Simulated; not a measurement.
Reactions of F3H3OSi2 (`F[SiH2]O[SiH](F)F`).

Isolated molecules relaxed with PBE0-D4/def2-TZVP; ΔE leaves out vibrations. CBS: MP2 limit from def2 TZ/QZ plus the TZ coupled-cluster correction, frozen cores. This one scheme is used for every species. Functionals use def2-TZVPP. Elements past krypton have def2 core potentials. For Se, Te outer-core shells are correlated without core-valence functions, which leaves a few kJ/mol of doubt a bond. Scalar relativity is left out up to krypton. Each species was taken in one conformer, which may not be the lowest.

```csv
reaction,PBE0-D4 (kJ/mol),CCSD/CBS(def2) (kJ/mol),B2PLYP (kJ/mol),CCSD(T)/CBS(def2) (kJ/mol)
`F[SiH2]O[SiH](F)F` + HCl → `F[SiH](F)Cl` + `O[SiH2]F`,26,37,33,35
`F[SiH2]O[SiH](F)F` + HCl → `F[SiH](F)O[SiH2]Cl` + H–F,38,47,52,44
`F[SiH2]O[SiH](F)F` + `OC[SeH]` → `F[SiH2]OC[SeH]` + `O[SiH](F)F`,15,18,18,16
`F[SiH2]O[SiH](F)F` + `O[SiH2]S` → `F[SiH](F)O[SiH2]S` + `O[SiH2]F`,1,2,2,2
`F[SiH2]O[SiH](F)F` + `OC[TeH]` → `OC[Te][SiH2]F` + `O[SiH](F)F`,53,71,71,66
`F[SiH2]O[SiH](F)F` + NH₃ → `N[SiH](F)F` + `O[SiH2]F`,57,64,61,63
`F[SiH2]O[SiH](F)F` + `N[SiH3]` → `F[SiH](F)N[SiH3]` + `O[SiH2]F`,46,53,53,50
`F[SiH2]O[SiH](F)F` + `CN[SiH](O)O` → `CN([SiH2]F)[SiH](O)O` + `O[SiH](F)F`,47,57,57,52
`F[SiH2]O[SiH](F)F` + H₂O → `O[SiH](F)F` + `O[SiH2]F`,13,19,12,18
`F[SiH2]O[SiH](F)F` + `[SiH3]N[SiH3]` → `F[SiH2]N([SiH3])[SiH3]` + `O[SiH](F)F`,42,50,53,46
```

Largest T1 diagnostic: 0.012, for `OC[Te][SiH2]F`.

Wall-clock times of runs on species here (2 to 15 atoms): PBE0-D4/def2-TZVPP single point (22 runs), 0.15 to 15 s each on 2 to 4 threads, plus one NVIDIA H100 GPU for one of the runs; PBE0-D4/def2-TZVP vibrational analysis (18 runs), 0.8 s to 3.6 min each on 2 to 4 threads. They ran on various AMD EPYC, Arm Neoverse and Intel Xeon processors (where recorded). Some hosts and some GPUs were shared, and the program was a development build.
